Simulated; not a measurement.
Tc V, configuration [Kr] 4d3. All-electron calculation, Dirac Kohn-Sham, PW91, spin-unpolarised, spherical densities, finite nucleus; open shells fill j = l - 1/2 first; Fermi nuclear charge, rms radius 4.4112 fm. Program: a radial shooting solver on a logarithmic mesh with Libxc functionals.

Normalised radial functions P(r) = r R(r) (large component), r in bohr:

| r | 4d3/2 |
|---|---|
| 0.001983 | 0.0000 |
| 0.002272 | 0.0000 |
| 0.002582 | 0.0000 |
| 0.002958 | 0.0000 |
| 0.003362 | 0.0000 |
| 0.003852 | 0.0001 |
| 0.004378 | 0.0001 |
| 0.005016 | 0.0001 |
| 0.005701 | 0.0001 |
| 0.006531 | 0.0002 |
| 0.007483 | 0.0003 |
| 0.008505 | 0.0004 |
| 0.009744 | 0.0006 |
| 0.01107 | 0.0009 |
| 0.01269 | 0.0013 |
| 0.01442 | 0.0018 |
| 0.01652 | 0.0026 |
| 0.01878 | 0.0037 |
| 0.02151 | 0.0053 |
| 0.02445 | 0.0074 |
| 0.02801 | 0.0105 |
| 0.03184 | 0.0145 |
| 0.03648 | 0.0202 |
| 0.04179 | 0.0281 |
| 0.0475 | 0.0381 |
| 0.05441 | 0.0519 |
| 0.06185 | 0.0688 |
| 0.07085 | 0.0917 |
| 0.08053 | 0.1185 |
| 0.09226 | 0.1530 |
| 0.1049 | 0.1913 |
| 0.1201 | 0.2376 |
| 0.1365 | 0.2848 |
| 0.1564 | 0.3362 |
| 0.1792 | 0.3844 |
| 0.2037 | 0.4215 |
| 0.2334 | 0.4454 |
| 0.2652 | 0.4465 |
| 0.3039 | 0.4178 |
| 0.3454 | 0.3576 |
| 0.3957 | 0.2559 |
| 0.4497 | 0.1259 |
| 0.5152 | -0.0426 |
| 0.5856 | -0.2200 |
| 0.6709 | -0.4142 |
| 0.7625 | -0.5866 |
| 0.8736 | -0.7415 |
| 1.001 | -0.8504 |
| 1.138 | -0.9003 |
| 1.303 | -0.8943 |
| 1.481 | -0.8370 |
| 1.697 | -0.7325 |
| 1.929 | -0.6075 |
| 2.21 | -0.4646 |
| 2.511 | -0.3367 |
| 2.877 | -0.2208 |
| 3.27 | -0.1361 |
| 3.747 | -0.0720 |
| 4.258 | -0.0346 |
| 4.879 | -0.0137 |

4d3/2: eigenvalue -49.346 eV, 1 radial node at r = 0.499 bohr, <r> = 1.44 bohr, 90 % of the charge inside 2.19 bohr.

The calculation behind this took 0.15 s of wall time on one thread (processor not recorded).
